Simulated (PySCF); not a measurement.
Spectrum to structure. Computed with PySCF 2.14.0, density-fitted response routines, TDDFT CAM-B3LYP/def2-SVPD, vertical, gas phase, core orbitals frozen in the response. Geometries: GFN2-xTB, one conformer each.

| state | λ (nm) | f |
| --- | --- | --- |
| S1 | 217.6 | 0.031 |
| S2 | 217.3 | 0.0027 |
| S3 | 204.3 | 0.0009 |
| S4 | 191.1 | 0.025 |
| S5 | 168.9 | 0.476 |
| S6 | 164.6 | 0.486 |
| S7 | 160.4 | 0.0023 |
| S8 | 152.9 | 0.013 |

Triplets computed (Tamm–Dancoff): 4.33, 4.83, 5.09 eV.

Task: Which candidate is it? All have the formula C5H3F2N.
A. `C=C(F)/C(=C\C#N)F`
B. `N#C[C@@]1(F)C/C1=C/F`
C. `c1c(cncc1F)F`
D. `Fc1ccnc(F)c1`

Result: D. Its S1 lies at 5.70 eV; the nearest of the others has S1 at 5.22 eV. S1 is HOMO→LUMO (62%), HOMO-2→LUMO+1 (21%), HOMO→LUMO+1 (9%). Löwdin shares by element: HOMO carbon 72% or more (atoms not listed hold the other 28%); LUMO carbon 59% or more, nitrogen 16% (atoms not listed hold the other 26%). At the same level the other candidates give, for their lowest levels:
- `N#C[C@@]1(F)C/C1=C/F`: 197 nm (f 0.000); 183 nm (f 0.301); 171 nm (f 0.004); 167 nm (f 0.004); 163 nm (f 0.076); T1 4.20 eV; HOMO -9.89, LUMO -0.35 eV
- `C=C(F)/C(F)=C\C#N`: 238 nm (f 0.667); 205 nm (f 0.000); 193 nm (f 0.017); 181 nm (f 0.000); 170 nm (f 0.005); T1 2.86 eV; HOMO -9.09, LUMO -1.54 eV
- `Fc1cncc(F)c1`: 241 nm (f 0.004); 229 nm (f 0.068); 210 nm (f 0.000); 193 nm (f 0.022); 169 nm (f 0.453); T1 4.24 eV; HOMO -9.09, LUMO -0.32 eV

Run times: 4 timed runs behind this (TDDFT CAM-B3LYP/def2-SVPD; inputs of 11 atoms) needed 25 to 34 s of wall time each, on one thread of Arm Neoverse V2 (where recorded). Some hosts were shared with other jobs.
